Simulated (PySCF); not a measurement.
At²⁺ (astatine, charge +2) across methods

[Xe] 4f14 5d10 6s1 6p4, high-spin 4P determinant (an excited configuration). All numbers are calculated (PySCF 2.14, the spin-free X2C one-electron Hamiltonian (Gaussian nucleus), in aug-cc-pwCVTZ-DK3 (11s10p8d5f1g, 125 functions)).

```tsv
method	E (hartree)	mean ε 6s α (eV)	mean ε 6p α (eV)	mean ε 6p β (eV)	Σ⟨r²⟩ (bohr²)	⟨S²⟩
PBE0	-22869.42	-41.330	-26.210	-23.544	55.75	3.754
UHF	-22863.21759	-47.280	-29.564	-24.692	56.32	3.762
LDA	-22856.07	-39.223	-24.948	-23.007	55.69	3.752
PBE	-22869.78	-39.003	-24.822	-22.731	55.76	3.753
r2SCAN	-22869.61	-40.019	-25.365	-22.739	55.73	3.758
```

Spin-orbit coupling is strong in this species (close to jj coupling), so the high-spin LS determinant is a model state, not a physical level.
